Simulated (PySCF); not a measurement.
Match the calculated data to a structure.

All candidates are C8H16.

| technique | computed result |
| --- | --- |
| Dipole | 0.36 D [PBE0/pcSseg-1] |
| 13C NMR | chemical shifts (computed TMS as zero) by class: 145.0 (1 C), 123.6 (1 C), 47.4 (1 C), 35.2 (1 C), 35.2 (1 C), 30.9 (2 C), 10.3 (1 C) ppm [GIAO PBE0/pcSseg-1] |
| Rotational structure | rotational constants A, B, C: 2.586, 1.453, 1.195 GHz [GFN2-xTB] |
| 1H NMR | chemical shifts (computed TMS as zero) by class: 6.15 (1 H), 5.39 (1 H), 5.38 (1 H), 2.01 (2 H), 1.25 (2 H), 0.99 (3 H), 0.91 (6 H) ppm [GIAO PBE0/pcSseg-1] |

Electronic properties: PySCF, gas phase, density fitting. Levels stand in brackets. Isolated species at its GFN2-xTB geometry (one conformer only). Each NMR value is the plain mean over a class of atoms that symmetry, rotation or inversion makes alike.

**Question.** Which candidate is it?
A. `C=CCC(C)(C)CC`
B. `C=CC[C@@H](C)C(C)C`
C. `CC[C@@H](C)CC1CC1`
D. `C[C@@H]1CCC[C@H](C)C1`

**Answer.** A. It is `C=CCC(C)(C)CC`. Numbering: `[CH2:1]=[CH:2][CH2:3][C:4]([CH3:5])([CH3:6])[CH2:7][CH3:8]`. Its formula, C8H16, gives 1 degree of unsaturation: 0 rings and 1 π bond in the structure found. 8 carbons fall into 7 classes; from least to most shielded: alkene CH carbon [C2] (145.0 ppm), terminal =CH2 carbon [C1] (123.6 ppm), allylic carbon [C3] (47.4 ppm), chain CH2 carbon [C7] (35.2 ppm), quaternary sp3 carbon [C4] (35.2 ppm), methyl carbon [C5/C6] (30.9 ppm, 2 C), methyl carbon [C8] (10.3 ppm). Hydrogen classes from least to most shielded: 1 H on an alkene CH carbon, C2 (6.15 ppm), 1 H on a terminal =CH2 carbon, C1 (5.39 ppm), 1 H on a terminal =CH2 carbon, C1 (5.38 ppm), 2 H on an allylic carbon, C3 (2.01 ppm, a mean of values up to 0.8 ppm apart in this geometry), 2 H on a chain CH2 carbon, C7 (1.25 ppm), 3 H on a methyl carbon, C8 (0.99 ppm), 6 H on 2 methyl carbons, C5/C6 (0.91 ppm, a mean of values up to 0.7 ppm apart in this geometry). The optimised geometry has point group C1 and is an asymmetric top.

The others, at the same levels:
- `C[C@@H]1CCC[C@H](C)C1` fails: it has 5 carbon classes against 7; its computed 13C shifts are 47.4 (1 C), 38.6 (2 C), 36.8 (2 C), 30.6 (1 C), 25.5 (2 C) ppm, 1H shifts are 1.82 (1 H), 1.66 (2 H), 1.63 (1 H), 1.30 (1 H), 1.21 (2 H), 0.96 (6 H), 0.71 (2 H), 0.44 (1 H) ppm and rotational constant A is 2.968 GHz (against 2.586 GHz).
- `C=CC[C@@H](C)C(C)C` fails: it has 8 carbon classes against 7; its computed 13C shifts are 149.7 (1 C), 122.5 (1 C), 42.0 (1 C), 39.2 (1 C), 36.6 (1 C), 24.0 (1 C), 20.6 (1 C), 16.8 (1 C) ppm, 1H shifts are 5.99 (1 H), 5.40 (1 H), 5.33 (1 H), 2.39 (1 H), 1.54 (1 H), 1.43 (1 H), 1.25 (1 H), 1.05 (3 H), 0.98 (3 H), 0.81 (3 H) ppm and rotational constant A is 3.290 GHz (against 2.586 GHz).
- `CC[C@@H](C)CC1CC1` fails: it has 8 carbon classes against 7; its computed 13C shifts are 47.7 (1 C), 40.0 (1 C), 32.0 (1 C), 22.7 (1 C), 15.1 (1 C), 12.3 (1 C), 7.4 (1 C), 6.0 (1 C) ppm, 1H shifts are 1.81 (1 H), 1.74 (1 H), 1.17 (1 H), 1.06 (3 H), 0.91 (3 H), 0.89 (1 H), 0.77 (1 H), 0.51 (1 H), 0.39 (1 H), 0.19 (1 H), 0.07 (1 H), -0.06 (1 H) ppm and rotational constant A is 3.582 GHz (against 2.586 GHz).

Each candidate is one conformer, not necessarily the lowest. Dipoles, sizes and rotational constants follow the conformer. The torsions of the flexible species, by atom-mapped SMILES:
- `[CH2:1]=[CH:2][CH2:3][C:4]([CH3:5])([CH3:6])[CH2:7][CH3:8]`: C1–C2–C3–C4 115°, C2–C3–C4–C5 -62°, C3–C4–C7–C8 57°
- `[CH2:1]=[CH:2][CH2:3][C@@H:4]([CH3:5])[CH:6]([CH3:7])[CH3:8]`: C1–C2–C3–C4 -124°, C2–C3–C4–C5 68°, C3–C4–C6–C7 -51°
- `[CH3:1][CH2:2][C@@H:3]([CH3:4])[CH2:5][CH:6]1[CH2:7][CH2:8]1`: C1–C2–C3–C4 71°, C2–C3–C5–C6 75°, C3–C5–C6–C7 150°

The conformers of `C[C@@H]1CCC[C@H](C)C1` aren't listed.

Cost: 4 timed runs behind this (PBE0/pcSseg-1 NMR shielding; inputs of 24 atoms) needed 34 to 76 s of wall time each, on one thread of Arm Neoverse V1 (where recorded). Some hosts were shared, so the times are rough.
